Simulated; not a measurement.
Results of a calculation; reference values are marked as such.
Species: Ba+. Configuration: [Xe] 6s1 (the NIST ground configuration). Level of theory: Dirac Kohn-Sham, BLYP, spin-unpolarised, spherical densities, finite nucleus; Fermi nuclear charge, rms radius 4.8378 fm (a radial shooting solver on a logarithmic mesh with Libxc functionals).

Spin-orbit splittings of the eigenvalues, e(l+1/2) - e(l-1/2), with zeta = 2 splitting/(2l+1) and mean radii in bohr:

shell  occ.  splitting (eV)  zeta (eV)  <r> j=l-1/2  <r> j=l+1/2
2p        6           381.9      254.6      0.09192      0.09792
3p        6           73.80      49.20       0.2816       0.2935
3d       10           15.73      6.294       0.2644       0.2681
4p        6           15.41      10.28       0.6969       0.7243
4d       10           2.618      1.047       0.7949       0.8049
5p        6           2.100      1.400        1.858        1.942
5d        0          0.1508    0.06032        3.100        3.152
6p        0          0.2340     0.1560        5.271        5.463

The run behind this took 0.17 s on one thread (processor not recorded).
